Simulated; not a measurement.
Reactions of GeH10Si3 (`[SiH3][SiH2][SiH2][GeH3]`).

Calculated with an electronic-structure code (gas phase, PBE0-D4/def2-TZVP geometries, no zero-point term in ΔE). CCSD(T)/CBS is the MP2 limit (def2-TZVPP, def2-QZVPP) plus CCSD(T) − MP2 in def2-TZVPP, frozen cores. This one scheme is used for every species. DFT in def2-TZVPP. For Ge, Se outer-core shells are correlated without core-valence functions, which leaves a few kJ/mol of doubt a bond. Scalar relativity is left out up to krypton. Each species was taken in one conformer, which may not be the lowest.

```tsv
reaction	CCSD(T)/CBS(def2) (kJ/mol)
`[SiH3][SiH2][SiH2][GeH3]` + H₂Se → `[SiH3][SiH2][SeH]` + `[SiH3][GeH3]`	-48
`[SiH3][SiH2][SiH2][GeH3]` + `N=C(O)O` → `O[SiH2][GeH3]` + `N=C(O)[SiH2][SiH3]`	-85
`[SiH3][SiH2][SiH2][GeH3]` + `CC#CO` → `CC#C[O][GeH3]` + trisilane	-10
`[SiH3][SiH2][SiH2][GeH3]` + `OB(O)O` → `OB(O)[O][GeH3]` + trisilane	-2
`[SiH3][SiH2][SiH2][GeH3]` + CH₃NH₂ → `CN[SiH2][SiH3]` + `[SiH3][GeH3]`	?
`[SiH3][SiH2][SiH2][GeH3]` + `C=O` → `O=C[SiH2][SiH2][SiH3]` + GeH₄	?
`[SiH3][SiH2][SiH2][GeH3]` + `CN[SiH2]F` → `C[N]([GeH3])[SiH2]F` + trisilane	16
`[SiH3][SiH2][SiH2][GeH3]` + `OBS` → `[SiH3][SiH2]BS` + `O[SiH2][GeH3]`	?
`[SiH3][SiH2][SiH2][GeH3]` + `C=N` → `C=N[SiH2][GeH3]` + disilane	-15
`[SiH3][SiH2][SiH2][GeH3]` + `[SiH3]SS` → `[SiH3]SS[SiH3]` + `[SiH3][SiH2][GeH3]`	-52
```

**Question.** Fill in the missing values. (Best estimate.)

**Answer.** The calculation gave: `[SiH3][SiH2][SiH2][GeH3]` + CH₃NH₂ → `CN[SiH2][SiH3]` + `[SiH3][GeH3]`: -22.4 kJ/mol; `[SiH3][SiH2][SiH2][GeH3]` + `C=O` → `O=C[SiH2][SiH2][SiH3]` + GeH₄: +40.7 kJ/mol; `[SiH3][SiH2][SiH2][GeH3]` + `OBS` → `[SiH3][SiH2]BS` + `O[SiH2][GeH3]`: +58.3 kJ/mol.

Largest T1 diagnostic: 0.016, for `O=C[SiH2][SiH2][SiH3]`.

Wall times of runs on species here (3 to 14 atoms): PBE0-D4/def2-TZVPP single point (27 runs), 0.35 to 11 s each on 2 to 8 threads, plus one NVIDIA H100 GPU for one of the runs; PBE0-D4/def2-TZVP vibrational analysis (20 runs), 4 s to 3.3 min each on 2 to 8 threads, plus one NVIDIA H100 GPU for one of the runs. They ran on various AMD EPYC, Arm Neoverse and Intel Xeon processors (where recorded). Some hosts and some GPUs were shared, so the times are rough. The program was a development build.
